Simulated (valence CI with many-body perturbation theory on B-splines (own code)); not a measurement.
**Questions on Db LXVI**

Level of theory: relativistic CI+MBPT: four valence electrons over a frozen Dirac-Fock core [Kr], radial functions for each j: 7 s, 7 p, 8 d, 6 f, 4 g, 1 h, with the one-electron correlation potential Σ1, the two-electron term Σ2, the three-electron term Σ3, Breit, model QED; selected CI, second order for the rest, scaled by the run's own slope (own B-spline code, finite nucleus).

The last digits are not significant, and no measured levels were compared; by estimate large intervals hold to a few tenths of a per cent, small ones and those within an open d or f shell to about a per cent. Excitations out of the core, of the other parity, are not computed and may begin above about 228 eV (a cautious bound); beyond it only levels of the ground parity were kept, without lifetimes.

Levels are named by their leading jj configuration (3d3/2^4 stands for four electrons in 3d with j = 3/2), which in mixed levels can hold well under half, so a name can repeat and another be missing.

Rates and lifetimes use the calculated energies. Strong lines usually hold to 10 to 20 %, long lifetimes can be off by a factor of two.

Q: What is the ground level?

A: (4d3/2^4) J=0, composition 62 % 4d4 3P + 22 % 4d4 5D + 16 % 4d4 1S.

Q: What is the ionisation energy?

A: 4621.3 eV; NIST lists 4620 ± 30 eV (theoretical).

Q: How well does LS coupling describe the low levels?

A: Among the lowest 20 levels the leading LS term, summed over configurations, holds 50 % on average. For single configurations the figures are 50 % in LS and 99 % in jj coupling. Terms mix most in the J = 2 level at 961250 cm⁻¹, where the leading one holds 22 %.

Time and hardware: the run behind this took 43 s (wall time) on one thread of Intel Xeon at 2.3 GHz. The host was shared with other jobs, which can slow a run.
